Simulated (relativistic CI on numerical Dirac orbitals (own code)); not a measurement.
**Inner-shell lines of Sr¹⁵⁺**

Computed by Dirac-Coulomb-Breit CI, KLI orbitals optimised for each configuration, model QED, valence Slater integrals scaled by 0.9 (own radial code, finite nucleus).

Configuration list (outside the closed core 1s2 2s2 3s2 3p6): 2p6 3d5, 2p5 3d6, 2p5 3d5 4s. Levels of other configurations are missing.

The table holds the strongest lines. The upper levels have an inner-shell vacancy. Auger decay, open to those above the ionisation limit, is not computed, and radiative decays to configurations outside the model are missing too. Absolute energies can be off by a few tenths of a per cent, so close lines can change order. LS names give the leading component, which can be well under half, for lower levels too. Brackets number the levels in order of energy.

```csv
E (eV),Upper,Lower,A (s⁻¹),gA (s⁻¹)
1854.44,2p5 3d6 2G°_9/2 [143],2p6 3d5 2G_9/2 [32],3.66e+13,3.66e+14
1854.69,2p5 3d6 2I°_13/2 [94],2p6 3d5 2I_13/2 [14],4.41e+13,6.17e+14
1856.49,2p5 3d6 2F°_7/2 [110],2p6 3d5 2F_7/2 [17],3.11e+13,2.49e+14
1856.60,2p5 3d6 4G°_11/2 [83],2p6 3d5 4G_11/2 [3],3.29e+13,3.95e+14
1856.67,2p5 3d6 2G°_9/2 [124],2p6 3d5 2G_9/2 [26],2.33e+13,2.33e+14
1857.71,2p5 3d6 2I°_11/2 [105],2p6 3d5 2I_11/2 [13],5.29e+13,6.35e+14
1860.35,2p5 3d6 4F°_7/2 [100],2p6 3d5 4G_9/2 [5],4.09e+13,3.27e+14
1860.78,2p5 3d6 2F°_7/2 [150],2p6 3d5 2G_9/2 [32],5.23e+13,4.19e+14
1860.81,2p5 3d6 2H°_11/2 [122],2p6 3d5 2I_13/2 [14],5.92e+13,7.10e+14
1861.07,2p5 3d6 2F°_7/2 [136],2p6 3d5 2H_9/2 [20],3.02e+13,2.42e+14
1861.17,2p5 3d6 2H°_9/2 [139],2p6 3d5 2H_11/2 [24],5.42e+13,5.42e+14
1863.58,2p5 3d6 2G°_9/2 [131],2p6 3d5 2I_11/2 [13],3.65e+13,3.65e+14
1916.48,2p5 3d6 2I°_13/2 [166],2p6 3d5 2I_13/2 [14],1.64e+13,2.29e+14
1916.50,2p5 3d6 4F°_9/2 [159],2p6 3d5 4G_11/2 [3],2.93e+13,2.93e+14
1918.09,2p5 3d6 2G°_9/2 [206],2p6 3d5 2G_9/2 [32],2.36e+13,2.36e+14
1920.49,2p5 3d6 2G°_9/2 [192],2p6 3d5 2H_11/2 [24],3.15e+13,3.15e+14
1922.26,2p5 3d6 2H°_11/2 [195],2p6 3d5 2H_11/2 [24],3.28e+13,3.94e+14
1923.02,2p5 3d6 2G°_7/2 [200],2p6 3d5 2G_9/2 [26],2.96e+13,2.37e+14
1923.29,2p5 3d6 4G°_11/2 [188],2p6 3d5 2I_13/2 [14],4.42e+13,5.30e+14
1924.30,2p5 3d6 2H°_9/2 [190],2p6 3d5 2I_11/2 [13],2.35e+13,2.35e+14
```

Cost: the calculation behind this took 0.66 s of wall time on one thread (processor not recorded).
